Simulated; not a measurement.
The numbers below are computed, except where a source is named.
Species: Br IV. Configuration: [Ar] 3d10 4s2 4p2 (the NIST ground configuration). Level of theory: scalar-relativistic Kohn-Sham, PBE, spin-unpolarised, spherical densities, point nucleus (a radial shooting solver on a logarithmic mesh with Libxc functionals).

Radial electron density D(r) = 4 pi r^2 rho(r):

r (bohr)  D(r) (e/bohr)
0.003613          4.402
0.004705          6.794
0.006127          10.25
0.007978          15.00
0.01039           21.12
0.01353           28.29
0.01761           35.54
0.02293           41.21
0.02986           43.42
0.03889           41.42
0.05023           37.36
0.06541           35.68
0.08517           40.42
0.1109            48.78
0.1444            51.13
0.188             41.98
0.2448            30.28
0.3188            29.02
0.4151            34.49
0.5406            31.94
0.7039            19.91
0.9166            9.228
1.184             4.930
1.542             3.454
2.007             1.932
2.614            0.6279
3.404            0.1044
4.432          0.007436
5.771         0.0001798

D(r) has 3 maxima, at r = 0.0299, 0.134, 0.450 bohr, and minima at 0.0623, 0.285 bohr, inside which lie 2.07, 11.01 electrons.

Time and hardware: the run behind this took 0.13 s on one thread (processor not recorded).
